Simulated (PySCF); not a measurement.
Here is a computed PBE0-D3(BJ)/def2-SVP geometry (Å):
```
atom  x, y, z in Å
C1     1.8160   -0.5741    0.5721
N2     0.8329   -0.2478   -0.4325
Si3    0.1117    1.2985   -0.6963
S4    -1.9271    1.0566   -1.2951
C5    -2.5350    0.0225    0.0776
H6     2.8538   -0.5913    0.1890
H7     1.6152   -1.5554    1.0355
H8     1.7838    0.1738    1.3795
H9     0.7382   -0.9417   -1.1666
H10    0.2809    2.0248    0.6005
H11    0.6731    2.1322   -1.8057
H12   -2.7818    0.6365    0.9553
H13   -1.7811   -0.7292    0.3501
H14   -3.4435   -0.4863   -0.2711
```

Neutral, closed shell.

Q: Read off the bonds between heavy atoms and their formal orders.

A: C1–N2 1.44 Å (single); N2–Si3 1.73 Å (single); Si3–S4 2.14 Å (single); S4–C5 1.82 Å (single). Bonds to hydrogen (Å): C1–H6 1.11; C1–H7 1.10; C1–H8 1.10; N2–H9 1.01; Si3–H10 1.50; Si3–H11 1.50; C5–H12 1.10; C5–H13 1.10; C5–H14 1.10.

Q: Give the structure as a SMILES string.

A: `CN[SiH2]SC`, C2H9NSSi.

Q: Name the point group.

A: C1 (no symmetry element, even within 0.4 Å).

Q: Classify the heavy atoms.

A: C1: N-methyl carbon; N2: silicon-bound nitrogen; Si3: SiH2 silicon; S4: sulfur bonded to C and Si; C5: S-methyl carbon.

Q: What is the arrangement about Si3?

A: It has 4 neighbours (N2, S4, H10, H11) and is distorted tetrahedral (angles from 102.3° to 117.1°).

Q: What is the arrangement about C5?

A: It has 4 neighbours (S4, H12, H13, H14) and is tetrahedral (angles from 107.4° to 111.1°).

The PBE0-D3(BJ)/def2-SVP geometry optimisation behind this (14 atoms in its input) needed 72 s on one thread of Arm Neoverse V1, with a peak memory of 0.52 GiB. The host was shared with other jobs, which can slow a run.
